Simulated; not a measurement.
Reactions of AlH5O2Si, SMILES `[OH][Al]([OH])[SiH3]`.

Calculated with an electronic-structure code (gas phase, PBE0-D4/def2-TZVP geometries, no zero-point term in ΔE). CCSD(T)/CBS is the MP2 limit (def2-TZVPP, def2-QZVPP) plus CCSD(T) − MP2 in def2-TZVPP, frozen cores. This one scheme is used for every species. DFT in def2-TZVPP. For Br, Ga outer-core shells are correlated without core-valence functions, which leaves a few kJ/mol of doubt a bond. Scalar relativity is left out up to krypton. One conformer a species, not always the lowest. Close contacts that the SMILES don't draw, and that count in the energies: Br···B 2.29 Å in `[SiH3]BCBr`.

| reaction | CCSD(T)/CBS(def2) (kcal/mol) |
| --- | --- |
| `[OH][Al]([OH])[SiH3]` + `N[SiH2]S` → `N[SiH2]S[SiH3]` + `[OH][AlH][OH]` | -13.3 |
| `[OH][Al]([OH])[SiH3]` + `CB(C)O` → `CB(C)O[SiH3]` + `[OH][AlH][OH]` | -17.5 |
| `[OH][Al]([OH])[SiH3]` + `CNBCBr` → `[SiH3]BCBr` + `C[NH][Al]([OH])[OH]` | 18.0 |
| `[OH][Al]([OH])[SiH3]` + `[OH][Ga]([OH])[SH]` → `[OH][Ga]([SH])[O][SiH3]` + `[OH][AlH][OH]` | ? |
| `[OH][Al]([OH])[SiH3]` + `CC(C)OB(O)F` → `C[CH](C)[Al]([OH])[OH]` + `OB(F)O[SiH3]` | -29.6 |
| `[OH][Al]([OH])[SiH3]` + `C[B-]1(F)OC(C(F)(F)F)=CC(C(F)(F)F)=[O+]1` → `[OH][Al]([F])[SiH3]` + `C[B-]1(O)OC(C(F)(F)F)=CC(C(F)(F)F)=[O+]1` | -1.8 |
| `[OH][Al]([OH])[SiH3]` + `C=C[SiH2][SiH3]` → `C=C[SiH]([SiH3])[SiH3]` + `[OH][AlH][OH]` | 0.2 |
| `[OH][Al]([OH])[SiH3]` + `[OH][Ga]([Cl])[Cl]` → `[SiH3][O][Ga]([Cl])[Cl]` + `[OH][AlH][OH]` | -21.3 |
| `[OH][Al]([OH])[SiH3]` + `CC1B[SiH2]1` → `[OH][Al]([OH])[CH]1B[SiH2]1` + `C[SiH3]` | ? |
| `[OH][Al]([OH])[SiH3]` + HBr → `[OH][Al]([OH])[Br]` + SiH₄ | ? |

**Question.** Fill in the missing values. (Estimate.)

**Answer.** The program gave: `[OH][Al]([OH])[SiH3]` + `[OH][Ga]([OH])[SH]` → `[OH][Ga]([SH])[O][SiH3]` + `[OH][AlH][OH]`: -21.8 kcal/mol; `[OH][Al]([OH])[SiH3]` + `CC1B[SiH2]1` → `[OH][Al]([OH])[CH]1B[SiH2]1` + `C[SiH3]`: -24.7 kcal/mol; `[OH][Al]([OH])[SiH3]` + HBr → `[OH][Al]([OH])[Br]` + SiH₄: -36.8 kcal/mol.

Largest T1 diagnostic: 0.015, for `C[B-]1(F)OC(C(F)(F)F)=CC(C(F)(F)F)=[O+]1`.

Wall-clock times of runs on species here (2 to 21 atoms): PBE0-D4/def2-TZVPP single point (27 runs), 0.45 to 14 s each on 2 to 11 threads, plus one NVIDIA H100 GPU for 5 of the runs; MP2/def2-QZVPP single point (22 runs), 3.2 to 50 s each on 2 to 11 threads, plus one NVIDIA H100 GPU for 5 of the runs; PBE0-D4/def2-TZVP relaxation (27 runs), 2 s to 5 min each on 2 to 11 threads, plus one NVIDIA H100 GPU for 5 of the runs; PBE0-D4/def2-TZVP vibrational analysis (18 runs), 3.5 s to 5.7 min each on 2 to 4 threads. They ran on various AMD EPYC, Arm Neoverse and Intel Xeon processors (where recorded). Some hosts and some GPUs were shared, and the program was a development build.
